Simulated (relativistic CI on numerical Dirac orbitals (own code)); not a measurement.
Sensitivity of the levels of No⁷²⁺ to α and to the nuclear radius

Calculated at this level of theory: Dirac-Coulomb-Breit CI, orbitals from a KLI potential per configuration, derivatives by finite differences, unscaled Slater integrals, QED left out (own radial code, finite nucleus).

CI space (outside the closed core [Ar] 3d10): 4s², 4s4p, 4p², 4s4d, 4s4f, 4d², 4p4d, 4f². Levels of other configurations are missing.

With x = (α/α₀)² − 1 an excitation energy changes as ω = ω₀ + qx; K = 2q/ω₀ is the relative enhancement. Terms are leading LS components, so labels can repeat. The field-shift factor is F = δν/δ⟨r²⟩ for the transition from the lowest level.

Lowest level 4s² ¹S0.

| Level | ω₀ (cm⁻¹) | q (cm⁻¹) | K | F (GHz/fm²) |
| --- | --- | --- | --- | --- |
| 4s4p ³P°0 | 1318412 | 424500 | 0.644 | -34600 |
| 4s4p ³P°1 | 1426290 | 451600 | 0.633 | -34700 |
| 4p² ³P0 | 2982504 | 919500 | 0.617 | -69500 |
| 4s4p ³P°2 | 5885000 | 7.433e+06 | 2.53 | -41400 |
| 4s4p ¹P°1 | 6101452 | 7.415e+06 | 2.43 | -41300 |
| 4p² ³P1 | 7456027 | 7.886e+06 | 2.12 | -76300 |
| 4p² ¹D2 | 7470144 | 7.869e+06 | 2.11 | -74500 |
| 4s4d ³D1 | 8009534 | 7.606e+06 | 1.9 | -41200 |
| 4s4d ³D2 | 8084934 | 7.634e+06 | 1.89 | -42500 |
| 4s4d ³D3 | 8891212 | 8.548e+06 | 1.92 | -41100 |
| 4s4d ¹D2 | 9003090 | 8.554e+06 | 1.9 | -41600 |
| 4p4d ³F°2 | 9392744 | 8.056e+06 | 1.72 | -76100 |
| 4p4d ³D°1 | 9630124 | 8.075e+06 | 1.68 | -76100 |

At this charge energies of transitions that change n are usually good to better than 1 %, and those within a shell (Δn = 0) to a few per cent.
